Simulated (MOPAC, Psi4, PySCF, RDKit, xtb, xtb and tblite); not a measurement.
Two geometries of SMILES CC(C)CCO[SiH3] (C₅H₁₄OSi), relaxed at GFN2-xTB with one dihedral held; other torsions can differ between them too.

Structure A

```
21

C     -4.4207     2.0284    -0.4037
C     -3.2655     1.1430     0.0585
C     -2.4399     1.8581     1.1252
C     -2.3980     0.7554    -1.1436
C     -1.2622    -0.2254    -0.8102
O     -1.5562    -1.0855     0.2488
Si    -2.3941    -2.4701     0.2528
H     -4.0418     2.9496    -0.8423
H     -5.0265     1.5178    -1.1493
H     -5.0597     2.2873     0.4372
H     -3.6791     0.2306     0.4966
H     -1.9680     2.7469     0.7100
H     -3.0750     2.1621     1.9544
H     -1.6677     1.1990     1.5113
H     -3.0490     0.2913    -1.8899
H     -1.9605     1.6488    -1.5913
H     -0.9989    -0.7984    -1.7066
H     -0.3735     0.3372    -0.4984
H     -3.7885    -2.2984    -0.1730
H     -2.2672    -2.8071     1.6606
H     -1.7855    -3.4521    -0.6510
```

Structure B

```
21

C     -0.4524    -3.5601    -1.2445
C     -0.2186    -2.1994    -0.5890
C     -0.1548    -2.3607     0.9281
C      1.0621    -1.5711    -1.1484
C      1.2354    -0.1003    -0.7811
O      2.4090     0.4472    -1.3027
Si     3.9604     0.0475    -1.0873
H      0.3782    -4.2294    -1.0308
H     -0.5431    -3.4588    -2.3233
H     -1.3649    -4.0144    -0.8657
H     -1.0624    -1.5450    -0.8363
H      0.6960    -2.9787     1.2071
H     -1.0601    -2.8411     1.2924
H     -0.0614    -1.3986     1.4242
H      1.0628    -1.6467    -2.2380
H      1.9291    -2.1228    -0.7771
H      1.2431     0.0195     0.3089
H      0.4044     0.4886    -1.1866
H      4.2975    -1.2463    -1.6920
H      4.5856     1.1657    -1.7731
H      4.3032    -0.0300     0.3377
```

Task: Which is lower in energy at the level B3LYP-D3(BJ)/def2-SVP // GFN2-xTB in Psi4, and by how much?

Result: B is lower, by 1.60 kJ/mol (dihedral C2–C4–C5–O6: 30° in A, 180° in B).

E(B) − E(A) in kJ/mol at the other levels, on the same two geometries: GFN2-xTB (xtb and tblite) -4.97; MMFF94 // GFN2-xTB (RDKit) -4.71; B3LYP/def2-SVP // GFN2-xTB (Psi4) -5.30; PBE/def2-SVP // GFN2-xTB (Psi4) -4.29; PBE-D3(BJ)/def2-SVP // GFN2-xTB (Psi4) -2.10; UFF // GFN2-xTB (RDKit) 3.08; PM3, restricted, heats of formation // GFN2-xTB (MOPAC) -9.40; PM7, restricted, heats of formation // GFN2-xTB (MOPAC) -8.40; GFN1-xTB // GFN2-xTB (xtb) -7.46; restricted B3LYP/6-31G*, spherical d, density fitting // GFN2-xTB (PySCF) -6.99; restricted MP2 (frozen core)/6-31G*, spherical d // GFN2-xTB (PySCF) -2.38; restricted LDA (SVWN5)/6-31G*, spherical d, density fitting // GFN2-xTB (PySCF) -3.11; restricted Hartree-Fock/6-31G*, spherical d, density fitting // GFN2-xTB (PySCF) -7.18.
